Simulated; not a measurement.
Reactions of CH₆Cl₂O₂Si₂, SMILES `O[SiH](O)C[SiH](Cl)Cl`.

Program: an electronic-structure code. Geometries: PBE0-D4/def2-TZVP. ΔE: electronic, gas phase. CCSD(T)/CBS adds triple-zeta CCSD(T) − MP2 to the extrapolated MP2 energy (def2 sets, frozen cores). This one scheme is used for every species. Functionals use def2-TZVPP. For Ge outer-core shells are correlated without core-valence functions, which leaves a few kJ/mol of doubt a bond. Scalar relativity is left out up to krypton. One conformer a species, not always the lowest.

```tsv
reaction	CCSD(T)/CBS(def2) (kcal/mol)
`O[SiH](O)C[SiH](Cl)Cl` + H–F → `O[SiH](O)F` + `C[SiH](Cl)Cl`	-33.4
`O[SiH](O)C[SiH](Cl)Cl` + H₂ → `O[SiH](O)C[SiH2]Cl` + HCl	20.3
`O[SiH](O)C[SiH](Cl)Cl` + H₂ → `C[SiH](Cl)Cl` + `O[SiH2]O`	?
`O[SiH](O)C[SiH](Cl)Cl` + `[NH2][GeH2][Cl]` → `[Cl][GeH2][NH][SiH](Cl)Cl` + `C[SiH](O)O`	-11.3
```

(1) Fill in the missing values. (Estimate.)

Largest T1 diagnostic: 0.011, for `O[SiH](O)F`.

Results:

(1) Computed: `O[SiH](O)C[SiH](Cl)Cl` + H₂ → `C[SiH](Cl)Cl` + `O[SiH2]O`: +1.0 kcal/mol.

Wall times of runs on species here: PBE0-D4/def2-TZVP vibrational analysis (8 runs), 0.15 s to 1.9 min each. They ran on 2 to 4 threads of Arm Neoverse V1 (where recorded). Some shared hosts; development build.
